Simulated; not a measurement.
Values are calculated unless marked as measured or tabulated.
All-electron atom: Nb V in [Kr] 4d1 (the NIST ground configuration).

Code: a radial shooting solver on a logarithmic mesh with Libxc functionals. Model: scalar-relativistic Kohn-Sham, PBE, spin-unpolarised, spherical densities, finite nucleus; Fermi nuclear charge, rms radius 4.324 fm.

Energy parts (hartree):
part                       energy
total                 -3816.53883
kinetic                3929.72851
electron-nucleus      -9131.46959
Hartree                1502.50519
exchange-correlation   -117.30293

Orbitals (lengths in bohr, moments of r in powers of bohr; r(max) is where P^2 peaks; r(90%) holds 90 % of the orbital's charge):
orbital	occ.	eigenvalue (hartree)	r(90%)	r(max)
1s	2	-692.9074	0.0646	0.02349
2s	2	-98.42199	0.244	0.1332
2p	6	-88.06841	0.224	0.1064
3s	2	-17.85593	0.655	0.3955
3p	6	-14.47116	0.674	0.3892
3d	10	-8.94064	0.693	0.3344
4s	2	-3.80161	1.65	1.025
4p	6	-2.89444	1.84	1.108
4d	1	-1.59557	2.44	1.351

The highest occupied level is 4d at -43.418 eV. Summed over all electrons, <r^2> = 20.89 bohr^2, which gives a Langevin (diamagnetic) susceptibility term of -16.5 x 10^-6 cm^3/mol.

Run time: the calculation behind this needed 0.13 s of wall time on one thread (processor not recorded).
